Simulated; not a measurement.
Ionisation ladder of gadolinium, from Gd XXXIV to Gd XXXVI. Each ion is in the ground configuration listed by NIST, and IE = E(next ion) - E(this ion). All-electron calculation, scalar-relativistic Kohn-Sham, PBE, spin-polarised, spherical densities, finite nucleus; open shells are filled with parallel spins first (spin-orbit coupling, left out, can overturn this in heavy ions); Fermi nuclear charge, rms radius 5.1569 fm. Program: a radial shooting solver on a logarithmic mesh with Libxc functionals.

species       configuration  IE, Delta-SCF (eV)  -e(HOMO) (eV)   HOMO  <r> HOMO (bohr)  IE, NIST (eV)       kind  error (eV)
Gd XXXIV  [Ar] 3d10 4s2 4p1              1340.3         1319.4  4p up            0.500           1368     theory       -27.7
Gd XXXV       [Ar] 3d10 4s2              1490.0         1468.5     4s            0.486           1481     theory        +9.0
Gd XXXVI      [Ar] 3d10 4s1              1539.5         1517.8  4s up            0.483         1532.3  semi-emp.        +7.2

Reference values: NIST Atomic Spectra Database (exp. = measured, semi-emp. = semi-empirical, theory = theoretical value adopted there). The ionisation energy per charge of the ion left behind rises most, in proportion, at Gd XXXV ([Ar] 3d10 4s2), from 39.422 to 42.572 eV. Open shells are spherical and high-spin; term and fine-structure splittings are not resolved. Spin-orbit splitting is averaged out at the scalar-relativistic level.

Cost: 4 timed runs behind this took 0.19 to 5.7 s of wall time each, on one thread (processor not recorded).
